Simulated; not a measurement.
## Nudged elastic band run: B₉N₁₀

Input:

```yaml
crystal:
  lattice:
    - [7.53, 0.0, 0.0]
    - [-3.765, 6.521171, 0.0]
    - [0.0, 0.0, 13.0]
  atoms:
    - { symbol: B, position: [0.00466043, 0.00084853, 0.07277675] }
    - { symbol: "N", position: [0.22713883, 0.1117431, 0.06876705] }
    - { symbol: B, position: [0.00585878, 0.33222453, 0.07582865] }
    - { symbol: "N", position: [0.22787486, 0.44488166, 0.07101187] }
    - { symbol: B, position: [0.00526213, 0.66759353, 0.07549525] }
    - { symbol: "N", position: [0.22774958, 0.77846275, 0.07708362] }
    - { symbol: B, position: [0.33068449, -0.00227518, 0.07691423] }
    - { symbol: "N", position: [0.55742161, 0.11557668, 0.08874787] }
    - { symbol: B, position: [0.3384563, 0.33441102, 0.06957147] }
    - { symbol: "N", position: [0.56114378, 0.44587043, 0.06878744] }
    - { symbol: B, position: [0.34052419, 0.66688634, 0.07581216] }
    - { symbol: "N", position: [0.55990807, 0.77469115, 0.07825229] }
    - { symbol: B, position: [0.67652708, -0.003569, 0.10273297] }
    - { symbol: "N", position: [0.89823929, 0.11287312, 0.07825894] }
    - { symbol: B, position: [0.67509506, 0.34224821, 0.07693889] }
    - { symbol: "N", position: [0.89435369, 0.44510418, 0.07714633] }
    - { symbol: B, position: [0.67205198, 0.66834052, 0.0727743] }
    - { symbol: "N", position: [0.89477053, 0.77812078, 0.07439274] }
    - { symbol: "N", position: [0.60632212, 0.06699583, 0.19486147], spin: 0.48 }
magnetization:
  spin_polarized: true
basis:
  ecutwfc: 420.0
kpoints:
  mp_grid: { grid: [2, 2, 1] }
hamiltonian:
  xc: pbesol
scf:
  occupations: { method: fermi_dirac, width: 0.05 }
  lower_state_search: "off"
neb:
  images: 5
  f_tol: 0.05
  initial_path: idpp
  max_iterations: 54
  optimiser: fire
  spring: 1.0
  final_atoms:
    - { symbol: B, position: [0.00986041, -0.003569, 0.10273297] }
    - { symbol: "N", position: [0.23157262, 0.11287312, 0.07825894] }
    - { symbol: B, position: [0.00842839, 0.34224821, 0.07693889] }
    - { symbol: "N", position: [0.22768702, 0.44510418, 0.07714633] }
    - { symbol: B, position: [0.00538531, 0.66834052, 0.0727743] }
    - { symbol: "N", position: [0.22810386, 0.77812078, 0.07439274] }
    - { symbol: B, position: [0.33799376, 0.00084853, 0.07277675] }
    - { symbol: "N", position: [0.56047216, 0.1117431, 0.06876705] }
    - { symbol: B, position: [0.33919211, 0.33222453, 0.07582865] }
    - { symbol: "N", position: [0.56120819, 0.44488166, 0.07101187] }
    - { symbol: B, position: [0.33859546, 0.66759353, 0.07549525] }
    - { symbol: "N", position: [0.56108291, 0.77846275, 0.07708362] }
    - { symbol: B, position: [0.66401782, -0.00227518, 0.07691423] }
    - { symbol: "N", position: [0.89075494, 0.11557668, 0.08874787] }
    - { symbol: B, position: [0.67178963, 0.33441102, 0.06957147] }
    - { symbol: "N", position: [0.89447711, 0.44587043, 0.06878744] }
    - { symbol: B, position: [0.67385752, 0.66688634, 0.07581216] }
    - { symbol: "N", position: [0.8932414, 0.77469115, 0.07825229] }
    - { symbol: "N", position: [0.93965545, 0.06699583, 0.19486147] }
  order_check: true
```

Run as:

```bash
$ dft run input.yaml --threads 2 --pin off --max-ram 5120MiB --backend cpu --events-out ev --progress --plain --runs-dir out
```

Output, in part (warnings, iteration lines):

```
NEB end point (image 0): max|allowed force component| = 2.264e-2 eV/Å (the criterion of neb.relax_end_points is 1.000e-2)
NEB end point (image 6): max|allowed force component| = 2.264e-2 eV/Å (the criterion of neb.relax_end_points is 1.000e-2)
NEB iter   1: max|band force component| = 2.763e0 eV/Å  barrier→ = 1.7786 eV  barrier← = 1.7786 eV  Δτ_max = 0.0409 Å  (110 SCF iters)
NEB iter   2: max|band force component| = 2.481e0 eV/Å  barrier→ = 1.4671 eV  barrier← = 1.4671 eV  Δτ_max = 0.0805 Å  (50 SCF iters)
NEB iter   3: max|band force component| = 1.812e0 eV/Å  barrier→ = 1.3018 eV  barrier← = 1.3018 eV  Δτ_max = 0.0316 Å  (51 SCF iters)
NEB iter   4: max|band force component| = 1.660e0 eV/Å  barrier→ = 1.1849 eV  barrier← = 1.1849 eV  Δτ_max = 0.0290 Å  (43 SCF iters)
NEB iter   5: max|band force component| = 1.577e0 eV/Å  barrier→ = 1.1485 eV  barrier← = 1.1485 eV  Δτ_max = 0.0577 Å  (44 SCF iters)
NEB iter   6: max|band force component| = 1.379e0 eV/Å  barrier→ = 1.1063 eV  barrier← = 1.1063 eV  Δτ_max = 0.0833 Å  (44 SCF iters)
NEB iter   7: max|band force component| = 7.068e-1 eV/Å  barrier→ = 1.0554 eV  barrier← = 1.0554 eV  Δτ_max = 0.0912 Å  (44 SCF iters)
NEB iter   8: max|band force component| = 2.020e0 eV/Å  barrier→ = 1.0241 eV  barrier← = 1.0241 eV  Δτ_max = 0.0097 Å  (45 SCF iters)
[... lines left out ...]
Error: NEB band did not converge after 54 iterations: max|band force component| = 4.55e-1 eV/Å (threshold 5.0e-2); raise `neb.max_iterations` in a new run, which can start from the last band evaluated (`neb.initial_path`, with `crystal.atoms` and `neb.final_atoms` set to its first and last images), …
```

The run ended unconverged. The band didn't meet its force threshold, so its energies are provisional: the largest band force was still 0.46 eV/Å, and over the last iterations the top moved between 0.98 and 1.01 eV. Limits of this set-up: coarse k mesh, slab without dipole correction.

Final band (atoms are numbered from 1 in the order of the input):

| image | path coordinate (Å) | energy (eV) | N8–N19 (Å) | B13–N19 (Å) | B1–N19 (Å) |
| --- | --- | --- | --- | --- | --- |
| 0 | 0.00 | 0.00 | 1.52 | 1.51 | 3.64 |
| 1 | 0.43 | 0.71 | 1.88 | 1.55 | 3.46 |
| 2 | 0.79 | 1.01 | 2.32 | 1.80 | 3.46 |
| 3 | 2.11 | 0.83 | 3.43 | 2.83 | 3.30 |
| 4 | 3.21 | 0.30 | 2.67 | 1.63 | 2.53 |
| 5 | 4.20 | 0.20 | 2.70 | 1.60 | 1.72 |
| 6 | 5.13 | 0.00 | 3.45 | 2.42 | 1.51 |

Run time: 42 min on 2 threads of Arm Neoverse V2, on a shared host, peak memory 2 GiB.
